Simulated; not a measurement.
Problem. Charge is removed step by step from the 3s down level of neutral mendelevium, starting from [Ne] 3s(up 1, down 1) 3p6 3d10 4s2 4p6 4d10 4f14 5s2 5p6 5d10 5f13 6s2 6p6 7s2. Code: a radial shooting solver on a logarithmic mesh with Libxc functionals. Model: non-relativistic Kohn-Sham, PBE, spin-polarised, spherical densities, point nucleus; open shells are filled with parallel spins first (spin-orbit coupling, left out, can overturn this in heavy ions); relativity is left out, which matters for an element this heavy. At the starting occupation the eigenvalue is -5589.4 eV. Estimate the energy to remove one whole electron from this level, the eigenvalue at the end, and how far E(n) bends from a straight line.

Solution. Delta-SCF 5628.0 eV; final eigenvalue -5667.0 eV; the deviation from the straight line is -9.711 eV at 0.5 electron removed, the largest on the grid computed. Slater's transition state (half an electron removed) gives 5627.8 eV. Integrating minus the eigenvalue over the occupation (Janak's theorem) gives 5628.0 eV. The mean slope of the eigenvalue, de/dn, is 77.7 eV per electron.

Cost: 9 timed runs behind this took 0.25 to 0.26 s of wall time each (median 0.26 s), on one thread (processor not recorded).
